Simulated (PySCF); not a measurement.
B(H)3(CO) (CH₃BO), SMILES B.[C-]#[O+] (of its parts, which are bonded in the computed structure), neutral, multiplicity 1.

Coordinates come from a PBE-D3(BJ)/def2-TZVP optimisation. The isomer is the one that the SMILES or the coordinates give; other isomers of the formula were not compared.

All values below come from PBE0/def2-TZVPD run with PySCF.

Symmetry labels are those of the subgroup Cs that the program uses (full group C3v).

### Question
List the valence orbital energies around the gap with their symmetry. (Estimate from the structure and the level; the computed values follow.)

### Answer

| orbital | symmetry | energy (eV) |
|---|---|---|
| HOMO−7 | A' | -33.11 |
| HOMO−6 | A' | -18.61 |
| HOMO−5 | A' | -15.91 |
| HOMO−4 | A' | -14.24 |
| HOMO−3 | A" | -14.24 |
| HOMO−2 | A' | -11.33 |
| HOMO−1 | A" | -9.60 |
| HOMO | A' | -9.60 |
| LUMO | A" | -1.54 |
| LUMO+1 | A' | -1.54 |
| LUMO+2 | A' | 0.12 |
| LUMO+3 | A' | 1.09 |
